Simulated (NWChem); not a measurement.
|  | SMILES | formula | geometry optimised at |
|---|---|---|---|
| A | [OH][Ge][SH] | GeH2SO, singlet | PBE0/def2-SVP |
| B | C[O][AlH][F] | CH4AlFO | PBE0/def2-SVP |
| C | CN(C)[SiH] | C2H7NSi, singlet | PBE0/def2-SVP |
| D | [SiH3]O/C=C/F | C2H5FOSi | PBE0/def2-SVP |

Problem. Rank by dipole moment, lowest first, as NWChem gives it at PBE0/def2-SVP. Flexible species stand in one conformer each, which need not be the lowest.

Solution. A (0.88 D), B (1.26 D), D (1.65 D), C (2.37 D)
